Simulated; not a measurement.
Cost and result for the atomization energy of C5H14Si (`CC(C)(C)C[SiH3]`) (20 atoms, 19 bonds).

Z-matrix (Å, degrees):
```
C
C 1 1.528
H 1 1.094 2 111.0
H 1 1.094 2 111.0 3 120.0
H 1 1.094 2 111.0 3 -120.0
C 2 1.526 1 108.9 3 -60.3
C 2 1.526 1 108.9 3 -179.7
C 2 1.538 1 108.4 3 60.0
H 6 1.093 2 111.7 1 -177.6
H 6 1.093 2 110.6 1 -57.7
H 6 1.094 2 111.1 1 62.1
H 7 1.093 2 111.7 1 177.6
H 7 1.094 2 111.1 1 -62.0
H 7 1.093 2 110.6 1 57.7
Si 8 1.881 2 119.4 1 -180.0
H 8 1.098 2 109.1 1 -57.4
H 8 1.098 2 109.1 1 57.4
H 15 1.488 8 112.4 2 61.0
H 15 1.488 8 112.4 2 -60.9
H 15 1.489 8 108.3 2 -179.9
```

The species carries charge 0 and has multiplicity 1. Geometry: relaxed with PBE0-D4/def2-TZVP. Program: an electronic-structure code. All runs use 2 threads of an AMD EPYC 7R13 on a shared host and a share of an NVIDIA H100 80 GB. Times are those of one run each, without the atoms' runs, and a repeat can differ threefold. Electronic energies, without spin–orbit coupling; frozen cores. CCSD(T)/CBS adds CCSD(T) − MP2 in def2-TZVPP to the MP2 limit, and its time is that of the two runs behind it. T1 = 0.009. B3LYP takes the VWN-RPA correlation (the form of Gaussian; ORCA's B3LYP/G). HSE06 is the plane-wave form, built on full-range PBE exchange.

CCSD(T)/CBS is a level of theory with its own doubt, some kJ/mol a heavy atom from the limit and from the frozen cores, so smaller differences don't rank the functionals.

| level | functions | wall time |
| --- | --- | --- |
| revPBE-D4/def2-TZVPP | 393 | 3.9 s |
| PBE-D4/def2-TZVPP (with forces) | 393 | 4.8 s |
| LDA (SPW92)/def2-TZVPP | 393 | 4.9 s |
| HSE06-D4/def2-TZVPP | 393 | 5 s |
| B3LYP-D4/def2-TZVPP (with forces) | 393 | 5.5 s |
| r2SCAN-D4/def2-TZVPP (with forces) | 393 | 7 s |
| CCSD(T)/def2-SVP | 158 | 7 s |
| r2SCANh-D4/def2-TZVPP | 393 | 7.5 s |
| CAM-B3LYP-D4/def2-TZVPP | 393 | 8.5 s |
| ωB97X-V/def2-TZVPP | 393 | 10 s |
| MP2/def2-QZVPP | 775 | 12 s |
| CCSD(T)/def2-TZVPP | 393 | 20 s |
| CCSD(T)/CBS(def2) | – | 32 s |

What atomization energy does each give, and how far from CCSD(T)/CBS? (Best estimate.)

Computed: 
| level | atomization (kJ/mol) | difference from CCSD(T)/CBS | per bond |
| --- | --- | --- | --- |
| revPBE-D4/def2-TZVPP | 7503.6 | -58.2 | -3.1 |
| PBE-D4/def2-TZVPP (with forces) | 7634.1 | 72.3 | 3.8 |
| LDA (SPW92)/def2-TZVPP | 8484.9 | 923.1 | 48.6 |
| HSE06-D4/def2-TZVPP | 7583.9 | 22.1 | 1.2 |
| B3LYP-D4/def2-TZVPP (with forces) | 7561.1 | -0.7 | 0.0 |
| r2SCAN-D4/def2-TZVPP (with forces) | 7565.7 | 3.9 | 0.2 |
| CCSD(T)/def2-SVP | 7267.8 | -294.0 | -15.5 |
| r2SCANh-D4/def2-TZVPP | 7546.2 | -15.6 | -0.8 |
| CAM-B3LYP-D4/def2-TZVPP | 7591.5 | 29.7 | 1.6 |
| ωB97X-V/def2-TZVPP | 7575.9 | 14.1 | 0.7 |
| MP2/def2-QZVPP | 7533.8 | -28.0 | -1.5 |
| CCSD(T)/def2-TZVPP | 7409.0 | -152.8 | -8.0 |
| CCSD(T)/CBS(def2) | 7561.8 | 0.0 | 0.0 |

From PBE to PBE0 (25 % exact exchange), in def2-TZVPP and without D4, the atomization energy moves by −46.2 kJ/mol: exact exchange takes away binding that semilocal exchange gives to molecules. The D4 term adds +74.3 kJ/mol with B3LYP and +39.9 kJ/mol with PBE0; it sums over pairs of atoms, weighted by their polarisabilities, and B3LYP, whose exchange is more repulsive, gets the larger term. At CCSD(T), def2-SVP lies −294.0 kJ/mol from the extrapolated value and def2-TZVPP −152.8 kJ/mol: correlation converges slowly with the basis, and small sets miss more of it in the bonded molecule than in its fragments.
